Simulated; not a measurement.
Np18+, 75 electrons, occupied as [Xe] 4f14 5d7. Method: Dirac Kohn-Sham, LB94 model potential, spin-unpolarised, spherical densities, finite nucleus; open shells fill j = l - 1/2 first; Fermi nuclear charge, rms radius 5.7436 fm; computed with a radial shooting solver on a logarithmic mesh with Libxc functionals.

Unscreened Slater integrals over Kohn-Sham orbitals (eV). Large and small components are both included.

| integral | value |
|---|---|
| F0(5d5/2,5d5/2) | 30.380 |
| F2(5d5/2,5d5/2) | 16.222 |
| F4(5d5/2,5d5/2) | 11.172 |
| F0(5d5/2,5d3/2) | 30.758 |
| F2(5d5/2,5d3/2) | 16.391 |
| G2(5d5/2,5d3/2) | 16.338 |
| G4(5d5/2,5d3/2) | 11.251 |
| F0(5d5/2,5p3/2) | 31.805 |
| F2(5d5/2,5p3/2) | 16.883 |
| G1(5d5/2,5p3/2) | 21.295 |
| G3(5d5/2,5p3/2) | 13.542 |
| F0(5d5/2,5p1/2) | 33.067 |
| G3(5d5/2,5p1/2) | 12.538 |
| F0(5d3/2,5d3/2) | 31.158 |
| F2(5d3/2,5d3/2) | 16.601 |
| F0(5d3/2,5p3/2) | 32.261 |
| F2(5d3/2,5p3/2) | 17.195 |
| G1(5d3/2,5p3/2) | 21.823 |
| G3(5d3/2,5p3/2) | 13.891 |
| F0(5d3/2,5p1/2) | 33.609 |
| G1(5d3/2,5p1/2) | 20.858 |
| F0(5p3/2,5p3/2) | 33.532 |
| F2(5p3/2,5p3/2) | 18.105 |
| F0(5p3/2,5p1/2) | 35.104 |
| G2(5p3/2,5p1/2) | 17.833 |
| F0(5p1/2,5p1/2) | 37.065 |

Cost: the run behind this took 0.31 s (wall time) on one thread (processor not recorded).
